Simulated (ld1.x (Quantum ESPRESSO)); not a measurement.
Building the PAW potential for titanium (Ti) (PBE, scalar-relativistic).

ld1.x (Quantum ESPRESSO) 7.5 input, shortened:

```
&input
   title='Ti', zed=22., rel=1, dft='PBE', iswitch=3,
   config='[Ar] 3d1 4s0 4p0'
 /
 &inputp
   pseudotype=3, lpaw=.true., tm=.true., lloc=-1, rcloc=0.95,
   nlcc=.true., new_core_ps=.true.,
   which_augfun='BESSEL', rmatch_augfun=0.90
 /
6
4S  1  0   0.00   0.00  1.75  2.15  0.0
4S  1  0   0.00   0.10  1.75  2.15  0.0
3P  2  1   6.00   0.00  1.40  1.60  0.0
4P  3  1   0.00   0.00  1.40  1.60  0.0
3D  3  2   1.00   0.00  1.00  1.25  0.0
3D  3  2   0.00  -0.30  1.00  1.25  0.0
 &test
   configts(1)='3p6 3d1 4s0 4p0'
 /
```

All-electron outer shells of the reference configuration (PBE, scalar-relativistic, ld1.x):

| shell | level (eV) | outermost node (bohr) | outermost maximum (bohr) |
| --- | --- | --- | --- |
| 3s | -95.04 | 0.40 | 0.87 |
| 3p | -70.92 | 0.37 | 0.89 |
| 3d | -34.69 | – | 0.92 |
| 4s | -26.44 | 1.20 | 2.39 |
| 4p | -20.90 | 1.30 | 2.67 |

Results:

- Configuration tests: 6 of 7 tests not solved or not reliable; not counted: 3p6 3d2 4s2 4p0 (solver errors, printed error -69.1 eV); 3p6 3d1 4s2 4p0 (solver errors, printed error -37.8 eV); 3p5 3d2 4s2 4p0 (solver errors, printed error -14.4 eV); 3 more
- Lowest eigenvalue of the overlap operator: -0.17 (p channel); it is negative, so in a basis up to 400 Ry S is not positive definite and the file is unfit for use

The ghost test of this file was not conclusive. Its overlap operator is not positive definite in a basis up to 400 Ry (lowest eigenvalue s -0.12, p -0.17), so the file is unfit for use: the generalised eigenproblem breaks down once the basis is large enough, and its test numbers describe a broken file.

Generation and tests took about 3.4 s on one core of a shared server CPU.
